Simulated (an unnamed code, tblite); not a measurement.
Spin states of [CuMe4]- (C4H12Cu⁻), formally d⁸, each relaxed with PBE-D4/def2-SVPD in the unnamed code. Electronic energies in the gas phase.

The xTB rows come from tblite. B3LYP takes the VWN-RPA correlation.

Singlet geometry:

```xyz
17

Cu    0.0000    0.0000    0.0000
C     1.9037   -0.4410   -0.4175
H     2.5974   -0.3054    0.4386
H     2.2346    0.2077   -1.2579
H     1.9584   -1.4954   -0.7660
C    -0.5286   -0.5279   -1.8533
H    -1.2533   -1.3684   -1.7818
H     0.3226   -0.8382   -2.4949
H    -1.0528    0.3271   -2.3334
C    -1.9035    0.4421    0.4171
H    -1.9589    1.5195    0.6869
H    -2.2200   -0.1434    1.3077
H    -2.6075    0.2419   -0.4176
C     0.5285    0.5270    1.8536
H     0.9785   -0.3595    2.3519
H    -0.3124    0.9021    2.4739
H     1.3134    1.3120    1.7926
```

Triplet geometry (C2 within 0.1 Å):

```csv
atom,x (Å),y (Å),z (Å)
Cu1,0.181,0.373,0.236
C2,-1.809,-0.142,-0.245
H3,-1.960,0.036,-1.325
H4,-2.400,0.545,0.390
H5,-1.943,-1.200,0.044
C6,0.207,-0.274,2.165
H7,-0.329,-1.245,2.266
H8,-0.284,0.454,2.853
H9,1.251,-0.431,2.524
C10,1.113,-1.294,-0.661
H11,2.180,-1.000,-0.677
H12,0.689,-1.389,-1.678
H13,0.922,-2.179,-0.027
C14,0.501,1.734,-1.244
H15,0.344,1.276,-2.246
H16,1.540,2.139,-1.217
H17,-0.202,2.596,-1.158
```

Run but left out: HF/STO-3G (singlet: restricted singlet, unstable in another Hartree–Fock run and untested here); HF/def2-TZVPD, MP2/def2-TZVPD (singlet: restricted singlet, unstable towards broken spin symmetry).

Only these spin states were relaxed.

```tsv
level	triplet − singlet (kcal/mol)	lowest of these	remarks
GFN2-xTB	47.5	singlet	–
PBE-D4/def2-TZVPD	41.8	singlet	HOMO above zero (triplet)
B3LYP-D4/def2-TZVPD	38.3	singlet	–
ωB97X-V/def2-TZVPD	40.1	singlet	–
```

Problem. Estimate the rows for GFN1-xTB, r2SCAN-D4/def2-TZVPD, PBE0-D4/def2-TZVPD.

Solution. 
```tsv
level	triplet − singlet (kcal/mol)	lowest of these	remarks
GFN1-xTB	37.9	singlet	–
r2SCAN-D4/def2-TZVPD	39.4	singlet	HOMO above zero (triplet)
PBE0-D4/def2-TZVPD	39.7	singlet	–
```

The xTB methods have no spin-polarisation term.

Problem. How do the metal–ligand distances follow the spin state?

Solution. 
```tsv
state	donor atoms	mean metal–ligand distance (Å)	range (Å)	Mulliken spin on the metal (PBE0)
singlet	4	1.998	2.00–2.00	0
triplet	4	2.073	2.04–2.11	0.74
```

⟨S²⟩ at PBE0-D4/def2-TZVPD: singlet 0.00 (pure 0.00), triplet 2.01 (pure 2.00).

Wall times with 17 atoms in the input: PBE-D4/def2-TZVPD single point in the unnamed code (2 runs), 2.3 to 4.1 s each on 4 threads; r2SCAN-D4/def2-TZVPD single point in the unnamed code (2 runs), 3.9 to 8 s each on 4 threads; PBE0-D4/def2-TZVPD single point in the unnamed code (2 runs), 3.9 to 8.5 s each on 4 threads; B3LYP-D4/def2-TZVPD single point in the unnamed code (2 runs), 6 to 8.5 s each on 4 threads; wB97X-V/def2-TZVPD single point in the unnamed code (2 runs), 9 to 18 s each on 4 threads; PBE-D4/def2-SVPD relaxation in the unnamed code (2 runs), 15 to 42 s each on 4 threads. They ran on Intel Xeon 6975P-C. The hosts were shared, and the unnamed code was a development build.
